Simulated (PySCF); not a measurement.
**Removal energies of At(75+) from EOM-IP-GCCSD**

Reference: closed-shell At(75+), [Ne]; one electron is removed. Calculated with PySCF 2.14, two-component X2C-1e with screened spin-orbit coupling, an even-tempered Gaussian basis (16 s from 16 bohr⁻², ratio 2.6; 14 p from 21 bohr⁻², ratio 2.6; 6 d from 21 bohr⁻², ratio 2.8; 3 f from 440 bohr⁻², ratio 2.8); frozen 1s2; the 50 highest virtual spinors dropped; of the others 52 kept and the rest restored at second order. No Breit or QED terms. Binding energies in eV.

| level | Koopmans | second order | EOM-CCSD |
| --- | --- | --- | --- |
| 2s1/2 | 24527.8 | 24524.0 | 24524.0 |
| 2p1/2 | 23931.6 | 23928.3 | 23928.3 |
| 2p3/2 | 21242.8 | 21241.0 | 21241.1 |

For comparison, the ionisation energy of At(75+) is 21210 ± 100 eV (theoretical estimate listed by NIST; NIST Atomic Spectra Database, ionization energies).
